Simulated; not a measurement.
Q: The mean radii <r> (bohr) of the occupied orbitals of an atom or ion are listed with their occupations. Calculated with a radial shooting solver on a logarithmic mesh with Libxc functionals: scalar-relativistic Kohn-Sham, BLYP, spin-polarised, spherical densities, point nucleus.

| orbital | occ. | <r> |
|---|---|---|
| 1s up | 1 | 0.01138 |
| 1s down | 1 | 0.01138 |
| 2s up | 1 | 0.04775 |
| 2s down | 1 | 0.04775 |
| 2p up | 3 | 0.04633 |
| 2p down | 3 | 0.04633 |
| 3s up | 1 | 0.1238 |
| 3s down | 1 | 0.1238 |
| 3p up | 3 | 0.1312 |
| 3p down | 3 | 0.1312 |
| 3d up | 5 | 0.1201 |
| 3d down | 5 | 0.1201 |
| 4s up | 1 | 0.2653 |
| 4s down | 1 | 0.2653 |
| 4p up | 3 | 0.2917 |
| 4p down | 3 | 0.2917 |
| 4d up | 5 | 0.3013 |
| 4d down | 5 | 0.3013 |
| 4f up | 7 | 0.2897 |
| 4f down | 7 | 0.2897 |
| 5s up | 1 | 0.5341 |
| 5s down | 1 | 0.5341 |
| 5p up | 3 | 0.6103 |
| 5p down | 3 | 0.6103 |
| 5d up | 5 | 0.7020 |
| 5d down | 5 | 0.7020 |
| 6s up | 1 | 1.170 |
| 6s down | 1 | 1.169 |
| 6p up | 3 | 1.503 |
| 6p down | 3 | 1.498 |
| 5f up | 7 | 0.9903 |
| 5f down | 7 | 0.9877 |
| 7s up | 1 | 3.110 |
| 7p up | 1 | 4.281 |

Name the element and its charge. Open shells, if any, are filled with parallel spins first.

A: Z = 103, lawrencium, charge +1: Lr+ in [Rn] 5f14 7s1 7p1. The 1s radius gives Z: for a bare nucleus <r> = (2 gamma + 1)/(2Z) with gamma = sqrt(1 - (Z/c)^2), 0.01126 bohr for Z = 103, and screening makes it slightly larger (0.01138 here). The occupations add up to 102, and the charge is Z minus that.

The calculation behind this took 0.4 s of wall time on one thread (processor not recorded).
